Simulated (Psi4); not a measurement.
Cl$_{5}$Mo, doublet, at a GFN2-xTB geometry (such geometries of metal compounds can be far from the true shape) (core potentials on Mo).

Here is a job for Psi4.
```
memory 2 GB

molecule {
0 2
  Mo    0.00924330   -0.07548706   -0.04503038
  Cl    1.90161145   -0.15947901   -1.12922280
  Cl    1.03631193   -1.04911892    1.83886530
  Cl   -1.02218561    0.93375382   -1.90768418
  Cl   -1.71118297   -1.39568895    0.20151672
  Cl   -0.22739119    1.85703050    1.10777647
}

set basis def2-svp
set reference uks

energy('tpss')
print_variables()
```

Task: Give the <S^2> at the level TPSS/def2-SVP run with Psi4.

Result: 0.756

Task: What is the nuclear repulsion energy in this run, where the core potential lowers the charge of Mo?

Result: 715.3735 Eh

The <S^2> belongs to the state on which the SCF converged, which isn't shown to be the lowest. The nuclear repulsion depends only on the geometry and the nuclear charges left by the core potential, not on the functional or the state.
